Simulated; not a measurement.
# What each rung costs, and what it gives

Saddle point of CH₅ClOSi, singlet (CH₅ClOSi ([CH3][O][SiH2][Cl]) → CH₄OSi ([CH2]1[O][SiH2]1) + HCl; bonds formed: Si1–C4, Cl2–H5; bonds broken: Si1–Cl2, C4–H5), PBE0-D4/def2-TZVP structure:

```xyz
9
angstrom
Si -0.9104 -0.3137 -0.0214
Cl 1.0212 -1.9897 0.7608
O -0.8559 1.2620 -0.5103
C 0.5317 0.9086 -0.2158
H 0.8744 -0.5345 0.2835
H -1.5406 -0.4978 1.2925
H -1.2242 -1.2529 -1.1063
H 1.1654 0.9383 -1.1015
H 0.9383 1.4796 0.6183
```

Barriers are electronic and count from the start structure reached by relaxing down the imaginary mode.

Basis: as named in each row; cores frozen in the correlated methods. B3LYP uses VWN-RPA correlation. Extrapolation: Hartree–Fock as exp(−7.88 √X), correlation as X^−2.97.

Times are rough, for one single point on 4 threads of a shared host (Arm Neoverse V2).

The estimate by CCSD(T) at an estimated basis limit (MP2 extrapolated from triple and quadruple zeta, plus CCSD(T) − MP2 in triple zeta) is 3.560 eV.

```tsv
method	basis	time (s)	barrier (eV)	method less estimate
HF	STO-3G	under 1	5.600	2.040
PBE-D4	STO-3G	under 1	3.711	0.151
SPW92	def2-SVP	under 1	3.075	-0.484
B3LYP-D4	6-31G	under 1	3.782	0.222
PBE-D4	def2-SVP	under 1	3.188	-0.372
PBE0-D4	def2-SVP	under 1	3.484	-0.075
SPW92	def2-TZVPP	under 1	2.922	-0.637
PBE-D4	def2-TZVPP	1	3.052	-0.508
BLYP-D4	def2-TZVPP	2	3.277	-0.283
CCSD(T)	def2-SVP	2	3.876	0.316
B3LYP-D4	def2-TZVPP	2	3.495	-0.064
BHLYP-D4	def2-TZVPP	2	3.834	0.274
PBE0-D4	def2-TZVPP	2	3.333	-0.226
CAM-B3LYP-D4	def2-TZVPP	2	3.623	0.063
r2SCAN-D4	def2-TZVPP	3	3.286	-0.273
r2SCAN0-D4	def2-TZVPP	3	3.478	-0.081
wB97M-V	def2-SVP	3	3.669	0.109
RPA on PBE	def2-TZVPP	3	3.528	-0.032
B2PLYP	def2-TZVPP	4	3.561	0.002
PBE-QIDH	def2-TZVPP	4	3.539	-0.020
wB97X-V	def2-TZVPP	5	3.574	0.014
wB97M-V	def2-TZVPP	6	3.518	-0.042
B97M-V	def2-TZVPP	6	3.472	-0.088
MP2	def2-QZVPP	13	3.521	-0.039
CCSD(T)	def2-TZVPP	50	3.591	0.031
```

All methods are single points on the PBE0-D4 structures.

The T1 diagnostic stays at or below 0.013.

Labels in which every atom is bracketed show which atoms are joined, not bond orders.
